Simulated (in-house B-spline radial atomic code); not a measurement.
Configurations of Ra VII (Ra6+), with energies counted from [Xe] 4f14 5d10 6s2 (6p1/2)2. Level of theory: Dirac-Hartree-Fock, average of each configuration as written, Fermi nucleus of rms radius 5.7211 fm; calculated with a B-spline radial code for spherical atoms. Energies include first-order Breit, QED and recoil terms.

Occupations are held fixed; configurations that lie above the ionisation limit could autoionise.

```tsv
configuration	E - E(ref) (eV)	highest orbital	its <r> (bohr)
[Xe] 4f14 5d10 6s2 (6p1/2)1 (6p3/2)1	6.7783	6p3/2	1.9
[Xe] 4f14 5d10 6s2 (6p1/2)1 (6d3/2)1	28.576	6d3/2	2.358
[Xe] 4f14 (5d3/2)3 (5d5/2)6 6s2 (6p1/2)2 (6f7/2)1	112.51	6f7/2	3.506
[Xe] 4f14 (5d3/2)3 (5d5/2)6 6s2 (6p1/2)2 (8f7/2)1	130.01	8f7/2	8.294
[Xe] (4f5/2)5 (4f7/2)8 5d10 (5g9/2)1 6s2 (6p3/2)2	351.18	5g9/2	3.65
```

Q: Order these further configurations by energy, lowest first.
A. [Xe] 4f14 (5d3/2)3 (5d5/2)6 6s2 (6p1/2)2 8s1
B. [Kr] (4d3/2)4 (4d5/2)5 4f14 5s2 5p6 5d10 6s2 (6p1/2)1 (6p3/2)1 (9f7/2)1
C. [Kr] 4d10 4f14 5s2 (5p1/2)2 (5p3/2)3 5d10 6s2 (6p1/2)2 (6f5/2)1
D. [Xe] 4f14 (5d3/2)4 (5d5/2)5 6s2 (6p1/2)1 (6p3/2)1 (8g9/2)1
E. [Xe] (4f5/2)5 (4f7/2)8 5d10 6s2 (6p3/2)2 9s1

A: A (115.75 eV), D (136.62 eV), C (199.95 eV), E (358.22 eV), B (679.08 eV).

Timing: 11 timed runs behind this needed 2.1 to 2.8 s of wall time each (median 2.3 s), on one thread (processor not recorded).
